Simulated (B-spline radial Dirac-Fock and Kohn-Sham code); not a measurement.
**Fm⁸⁸⁺: scattering cross sections and density moments**

System: the Fm⁸⁸⁺ ion, [Ne] 3s2.

The run's input, task.json:

```json
{"items": [{
  "Z": 100,
  "q": 88,
  "cfg": [[1, 0, 2], [2, 0, 2], [2, 1, 6], [3, 0, 2]],
  "A": 257,
  "rrms": 5.8852,
  "do": ["scatter"],
  "s": [0.0, 0.05, 0.1, 0.15, 0.2, 0.25, 0.3, 0.35, 0.4, 0.45, 0.5, 0.6, 0.7, 0.8, 0.9, 1.0, 1.1, 1.2, 1.4, 1.6, 1.8, 2.0, 2.5, 3.0, 3.5, 4.0, 5.0, 6.0],
  "pz": [0, 0.1, 0.2, 0.3, 0.4, 0.5, 0.6, 0.8, 1.0, 1.2, 1.4, 1.6, 1.8, 2.0, 2.5, 3.0, 4.0, 5.0, 7.0, 10.0, 15.0, 20.0, 30.0, 40.0, 60.0, 100.0],
  "hv_scatter": [2000, 8047.8, 17479.3, 20000, 30000, 50000, 200000, 500000]
}]}
```

Run with: `python xray_run.py task.json out`

These are calculated numbers from a radial finite-basis atomic code; the model is relativistic Hartree-Fock (Dirac-Fock) wave functions, averaged over the configuration.

```
Sum of ⟨r⟩                          : 0.6413 bohr
Sum of ⟨r²⟩                         : 0.05588 bohr²
Sum of ⟨1/r⟩                        : 567.75 per bohr
Langevin diamagnetic susceptibility : -0.0443 × 10⁻⁶ cm³/mol
Lamb shielding (α²/3)Σ⟨1/r⟩         : 10080 ppm
```

Coherent scattering is the Thomson cross section weighted by f₀², without anomalous dispersion; incoherent scattering is Klein-Nishina weighted by S. The Lamb formula is the non-relativistic shielding expression. Electron correlation is left out. A dash stands where the photon energy is too low for the impulse approximation behind that column.

```csv
hν (keV),coherent (b),incoherent (b),incoherent per electron (b)
2,95.71,–,–
8.0478,94.43,–,–
17.4793,89.73,–,–
20,88.03,–,–
30,80.13,–,–
50,63.21,–,–
200,13.52,3.105,0.259
500,3.121,2.927,0.244
```
